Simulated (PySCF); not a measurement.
In(H)(Cl)2(MeCN) (C2H4Cl2InN), SMILES C(#N)C.[Cl][InH][Cl] (of its parts, which are bonded in the computed structure), neutral, multiplicity 1. Atoms are numbered in the order given.

```xyz
10

In    -0.7751     0.3575     0.1754
H     -2.3495    -0.1704     0.5809
Cl     0.6868     1.2808     1.7907
Cl    -0.2299     1.1020    -2.0038
C      2.3115    -3.4346    -0.4294
C      1.2818    -2.4434    -0.2099
N      0.4676    -1.6466    -0.0371
H      3.0388    -3.3998     0.3942
H      2.8281    -3.2230    -1.3767
H      1.8638    -4.4373    -0.4767
```

The structure is a stationary point at PBE0-D3(BJ)/def2-SVP. The structure was generated by enumeration; whether it is a known compound was not checked. The def2 effective core potentials stand for the cores of In; spin–orbit coupling is left out.

These are M06-2X/def2-TZVP run with PySCF values and carry that method's errors.

ESP charges are fitted to the potential on shells at 1.4 to 2.0 van der Waals radii. Atomic charges (e):

```csv
atom,ESP fit,Löwdin
In1,0.69,-0.21
H2,-0.15,-0.09
Cl3,-0.37,…
Cl4,-0.37,…
C5,-0.66,-0.24
C6,0.51,…
N7,-0.39,0.16
H8,0.25,…
H9,0.25,…
H10,0.24,…
```

Complete the blanks. (An estimate is asked for; the answer gives what the named calculation found.)


- Cl3, Löwdin: -0.01
- Cl4, Löwdin: -0.01
- C6, Löwdin: -0.10
- H8, Löwdin: 0.17
- H9, Löwdin: 0.17
- H10, Löwdin: 0.16
